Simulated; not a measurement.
# Nudged elastic band run: C4H9AlO

input.yaml

```yaml
crystal:
  periodic: [false, false, false]
  atoms:
    - { symbol: C, position_ang: [-2.315213, -0.179253, 0.598222] }
    - { symbol: C, position_ang: [-0.957603, 0.355425, 0.924822] }
    - { symbol: C, position_ang: [0.185903, 0.095776, 0.284234] }
    - { symbol: O, position_ang: [0.239492, -0.767987, -0.828929] }
    - { symbol: C, position_ang: [1.581068, 0.598313, 0.42982] }
    - { symbol: Al, position_ang: [2.109967, -0.126962, -1.372377] }
    - { symbol: H, position_ang: [-2.369734, -0.644714, -0.401013] }
    - { symbol: H, position_ang: [-3.069311, 0.624068, 0.60819] }
    - { symbol: H, position_ang: [-2.64802, -0.93738, 1.328103] }
    - { symbol: H, position_ang: [-0.872653, 1.051002, 1.766207] }
    - { symbol: H, position_ang: [-0.583454, -1.216326, -1.059528] }
    - { symbol: H, position_ang: [2.113162, 0.068241, 1.238955] }
    - { symbol: H, position_ang: [1.611857, 1.675753, 0.641656] }
    - { symbol: H, position_ang: [3.049346, -1.415536, -1.450205] }
    - { symbol: H, position_ang: [1.903394, 0.768881, -2.678958] }
basis:
  gaussian: { orbitals: def2-SVP }
hamiltonian:
  xc: pbe0
neb:
  order_check: false
  images: 5
  f_tol: 0.05
  max_iterations: 22
  final_atoms:
    - { symbol: C, position_ang: [-2.30412833, -0.18676189, 0.59250157] }
    - { symbol: C, position_ang: [-0.93664369, 0.30266532, 0.94922624] }
    - { symbol: C, position_ang: [0.20650915, 0.03420182, 0.31266491] }
    - { symbol: O, position_ang: [0.2492597, -0.79662549, -0.82860499] }
    - { symbol: C, position_ang: [1.60628169, 0.51520482, 0.47765131] }
    - { symbol: Al, position_ang: [2.06535149, -0.02180465, -1.40647245] }
    - { symbol: H, position_ang: [-2.67790981, -0.92454397, 1.32444871] }
    - { symbol: H, position_ang: [-2.35601458, -0.66776552, -0.39958856] }
    - { symbol: H, position_ang: [-3.03186157, 0.64110426, 0.57455159] }
    - { symbol: H, position_ang: [-0.84562602, 0.9582854, 1.82020071] }
    - { symbol: H, position_ang: [-0.60700849, -1.1177351, -1.13801371] }
    - { symbol: H, position_ang: [2.15335922, -0.10137774, 1.21152535] }
    - { symbol: H, position_ang: [1.65275255, 1.56413814, 0.80038325] }
    - { symbol: H, position_ang: [3.05579288, -1.24529437, -1.66385054] }
    - { symbol: H, position_ang: [1.74808682, 0.99560996, -2.5974244] }
  initial_path:
    images:
      - { positions_ang: [[-2.315213, -0.179253, 0.598222], [-0.957603, 0.355425, 0.924822], [0.185903, 0.095776, 0.284234], [0.239492, -0.767987, -0.828929], [1.581068, 0.598313, 0.42982], [2.109967, -0.126962, -1.372377], [-2.369734, -0.644714, -0.401013], [-3.069311, 0.624068, 0.60819], [-2.64802, -0.93738, 1.328103], [-0.872653, 1.051002, 1.766207], [-0.583454, -1.216326, -1.059528], [2.113162, 0.068241, 1.238955], [1.611857, 1.675753, 0.641656], [3.049346, -1.415536, -1.450205], [1.903394, 0.768881, -2.678958]] }
      - { positions_ang: [[-2.32026501, -0.05643318, 0.58759652], [-0.94079524, 0.40398667, 0.81487944], [0.11063174, -0.08312265, 0.28655329], [0.03813593, -1.08464351, -0.57226591], [1.5424586, 0.34964568, 0.38982389], [2.10101307, 0.06600216, -1.40771219], [-2.41425022, -0.72431352, -0.01888278], [-2.94256241, 0.54641388, 0.23055613], [-2.7433338, -0.34042522, 1.29154493], [-0.77016532, 1.19940965, 1.47207657], [-0.31882639, -1.62987839, -0.79894899], [2.09221864, -0.30452334, 1.03824881], [1.62429543, 1.3463266, 0.77974558], [3.24354522, -0.7659502, -1.53693424], [1.67610074, 1.02680636, -2.52708204]] }
      - { positions_ang: [[-2.32531701, 0.06638663, 0.57697104], [-0.92398749, 0.45254835, 0.70493687], [0.03536049, -0.2620213, 0.28887258], [-0.16322013, -1.40130002, -0.31560282], [1.50384919, 0.10097837, 0.34982778], [2.09205914, 0.25896632, -1.44304739], [-2.45876643, -0.80391304, 0.36324744], [-2.81581381, 0.46875976, -0.14707774], [-2.8386476, 0.25652955, 1.25498686], [-0.66767764, 1.3478173, 1.17794613], [-0.05419878, -2.04343077, -0.53836997], [2.07127528, -0.67728767, 0.83754263], [1.63673386, 1.0169002, 0.91783516], [3.43774444, -0.11636439, -1.62366348], [1.44880748, 1.28473171, -2.37520608]] }
      - { positions_ang: [[-2.33036902, 0.18920645, 0.56634557], [-0.90717973, 0.50111002, 0.59499431], [-0.03991077, -0.44091996, 0.29119187], [-0.3645762, -1.71795653, -0.05893972], [1.46523979, -0.14768895, 0.30983167], [2.08310521, 0.45193047, -1.47838258], [-2.50328265, -0.88351257, 0.74537765], [-2.68906522, 0.39110564, -0.52471161], [-2.9339614, 0.85348433, 1.21842879], [-0.56518995, 1.49622496, 0.8838157], [0.21042882, -2.45698316, -0.27779096], [2.05033192, -1.05005201, 0.63683644], [1.6491723, 0.6874738, 1.05592474], [3.63194366, 0.53322141, -1.71039273], [1.22151422, 1.54265707, -2.22333013]] }
      - { positions_ang: [[-2.32162212, 0.06388367, 0.57506424], [-0.91700105, 0.43496179, 0.71307162], [0.0422292, -0.28254603, 0.29834955], [-0.15996424, -1.41084618, -0.31549481], [1.51225376, 0.07327564, 0.36577155], [2.0771873, 0.29401877, -1.45441254], [-2.5614917, -0.8971897, 0.93840134], [-2.57804834, 0.03814859, -0.48300392], [-2.96659479, 0.78269097, 1.00380306], [-0.65866864, 1.31691177, 1.19594403], [-0.06205028, -2.01056714, -0.56453188], [2.08467436, -0.73382725, 0.82839941], [1.65036571, 0.97969525, 0.97074424], [3.4398934, -0.05961718, -1.69487866], [1.39703842, 1.36030804, -2.34802822]] }
      - { positions_ang: [[-2.31287523, -0.06143911, 0.58378291], [-0.92682237, 0.36881355, 0.83114893], [0.12436917, -0.1241721, 0.30550723], [0.04464773, -1.10373584, -0.5720499], [1.55926773, 0.29424023, 0.42171143], [2.07126939, 0.13610706, -1.43044249], [-2.61970076, -0.91086684, 1.13142503], [-2.46703146, -0.31480847, -0.44129624], [-2.99922818, 0.71189762, 0.78917732], [-0.75214733, 1.13759859, 1.50807237], [-0.33452938, -1.56415112, -0.85127279], [2.11901679, -0.4176025, 1.01996238], [1.65155913, 1.2719167, 0.88556374], [3.24784314, -0.65245578, -1.6793646], [1.57256262, 1.177959, -2.47272631]] }
      - { positions_ang: [[-2.30412833, -0.18676189, 0.59250157], [-0.93664369, 0.30266532, 0.94922624], [0.20650915, 0.03420182, 0.31266491], [0.2492597, -0.79662549, -0.82860499], [1.60628169, 0.51520482, 0.47765131], [2.06535149, -0.02180465, -1.40647245], [-2.67790981, -0.92454397, 1.32444871], [-2.35601458, -0.66776552, -0.39958856], [-3.03186157, 0.64110426, 0.57455159], [-0.84562602, 0.9582854, 1.82020071], [-0.60700849, -1.1177351, -1.13801371], [2.15335922, -0.10137774, 1.21152535], [1.65275255, 1.56413814, 0.80038325], [3.05579288, -1.24529437, -1.66385054], [1.74808682, 0.99560996, -2.5974244]] }
```

Command:

```bash
$ dft run input.yaml --threads 2 --pin off --max-ram 3072MiB --backend cpu --events-out ev --progress --plain --runs-dir out
```

Output, in part (warnings, iteration lines):

```
WARN: NEB end point (image 0): max|allowed force component| = 1.121e-1 eV/Å (the criterion of neb.relax_end_points is 1.000e-2). That is over neb.f_tol: it is no minimum, so the barrier can be far off. Relax it first
NEB end point (image 6): max|allowed force component| = 4.814e-2 eV/Å (the criterion of neb.relax_end_points is 1.000e-2)
NEB iter   1: max|band force component| = 4.917e1 eV/Å  barrier→ = 9.1721 eV  barrier← = 9.1810 eV  Δτ_max = 0.1987 Å  (185 SCF iters)
NEB iter   2: max|band force component| = 6.780e0 eV/Å  barrier→ = 2.0468 eV  barrier← = 2.0557 eV  Δτ_max = 0.2000 Å  (164 SCF iters)
NEB iter   3: max|band force component| = 2.703e0 eV/Å  barrier→ = 1.4203 eV  barrier← = 1.4292 eV  Δτ_max = 0.2000 Å  (148 SCF iters)
NEB iter   4: max|band force component| = 1.755e0 eV/Å  barrier→ = 0.9009 eV  barrier← = 0.9099 eV  Δτ_max = 0.2000 Å  (145 SCF iters)
NEB iter   5: max|band force component| = 2.264e0 eV/Å  barrier→ = 0.6203 eV  barrier← = 0.6293 eV  Δτ_max = 0.1005 Å  (145 SCF iters)
NEB iter   6: max|band force component| = 1.957e0 eV/Å  barrier→ = 0.6024 eV  barrier← = 0.6113 eV  Δτ_max = 0.1003 Å  (146 SCF iters)
NEB iter   7: max|band force component| = 1.156e0 eV/Å  barrier→ = 0.5139 eV  barrier← = 0.5228 eV  Δτ_max = 0.1006 Å  (144 SCF iters)
NEB iter   8: max|band force component| = 5.134e-1 eV/Å  barrier→ = 0.4982 eV  barrier← = 0.5071 eV  Δτ_max = 0.2000 Å  (146 SCF iters)
NEB iter   9: max|band force component| = 3.420e-1 eV/Å  barrier→ = 0.4807 eV  barrier← = 0.4897 eV  CI = image 4  Δτ_max = 0.2000 Å  (144 SCF iters)
NEB iter  10: max|band force component| = 3.877e-1 eV/Å  barrier→ = 0.4722 eV  barrier← = 0.4812 eV  CI = image 4  Δτ_max = 0.2000 Å  (144 SCF iters)
NEB iter  11: max|band force component| = 3.290e-1 eV/Å  barrier→ = 0.4345 eV  barrier← = 0.4435 eV  CI = image 4  Δτ_max = 0.2000 Å  (144 SCF iters)
NEB iter  12: max|band force component| = 4.062e-1 eV/Å  barrier→ = 0.4035 eV  barrier← = 0.4124 eV  CI = image 4  Δτ_max = 0.1004 Å  (140 SCF iters)
NEB iter  13: max|band force component| = 4.267e-1 eV/Å  barrier→ = 0.3782 eV  barrier← = 0.3871 eV  CI = image 4  Δτ_max = 0.1005 Å  (141 SCF iters)
NEB iter  14: max|band force component| = 5.044e-1 eV/Å  barrier→ = 0.3451 eV  barrier← = 0.3541 eV  CI = image 4  Δτ_max = 0.1002 Å  (141 SCF iters)
NEB iter  15: max|band force component| = 5.675e-1 eV/Å  barrier→ = 0.3073 eV  barrier← = 0.3163 eV  CI = image 4  Δτ_max = 0.1003 Å  (144 SCF iters)
NEB iter  16: max|band force component| = 7.370e-1 eV/Å  barrier→ = 0.3010 eV  barrier← = 0.3099 eV  CI = image 4  Δτ_max = 0.1001 Å  (145 SCF iters)
NEB iter  17: max|band force component| = 6.716e-1 eV/Å  barrier→ = 0.2697 eV  barrier← = 0.2786 eV  CI = image 4  Δτ_max = 0.2000 Å  (142 SCF iters)
NEB iter  18: max|band force component| = 5.084e-1 eV/Å  barrier→ = 0.2375 eV  barrier← = 0.2465 eV  CI = image 4  Δτ_max = 0.1972 Å  (134 SCF iters)
NEB iter  19: max|band force component| = 2.997e-1 eV/Å  barrier→ = 0.2109 eV  barrier← = 0.2199 eV  CI = image 4  Δτ_max = 0.1982 Å  (142 SCF iters)
NEB iter  20: max|band force component| = 2.310e-1 eV/Å  barrier→ = 0.1872 eV  barrier← = 0.1962 eV  CI = image 4  Δτ_max = 0.1968 Å  (140 SCF iters)
NEB iter  21: max|band force component| = 2.248e-1 eV/Å  barrier→ = 0.1924 eV  barrier← = 0.2014 eV  CI = image 4  Δτ_max = 0.1970 Å  (141 SCF iters)
NEB iter  22: max|band force component| = 2.581e-1 eV/Å  barrier→ = 0.1777 eV  barrier← = 0.1867 eV  CI = image 4  Δτ_max = 0.1009 Å  (141 SCF iters)
Error: NEB band did not converge after 22 iterations: max|band force component| = 2.58e-1 eV/Å (threshold 5.0e-2); raise `neb.max_iterations` in a new run, which can start from the last band evaluated (`neb.initial_path`, with `crystal.atoms` and `neb.final_atoms` set to its first and last images), …
```

The run ended unconverged. The band didn't meet its force threshold, so its energies are provisional: the largest band force was still 0.26 eV/Å, and over the last iterations the top moved between 0.18 and 0.19 eV. Neighbouring images lie up to 2.6 Å apart, so the band is torn or far too coarse. The end points aren't both relaxed to the band's threshold either. Inner images lie below an end point, which means an intermediate or an end that isn't the lowest structure nearby.

Final band (atoms are numbered from 1 in the order of the input):

| image | path coordinate (Å) | energy (eV) | dihedral H7–C1–C2–H10 (°) |
| --- | --- | --- | --- |
| 0 | 0.00 | 0.000 | 165 |
| 1 | 0.85 | -0.013 | 173 |
| 2 | 1.70 | 0.083 | 179 |
| 3 | 2.55 | 0.120 | -172 |
| 4 | 3.39 | 0.178 | -153 |
| 5 | 5.97 | 0.014 | -164 |
| 6 | 8.55 | -0.009 | -71 |

Time of the run: 17 min on 2 threads of Intel(R) Xeon(R) Platinum 8259CL CPU @ 2.50GHz (Skylake/Cascade Lake), on a shared host, peak memory 0.42 GiB.
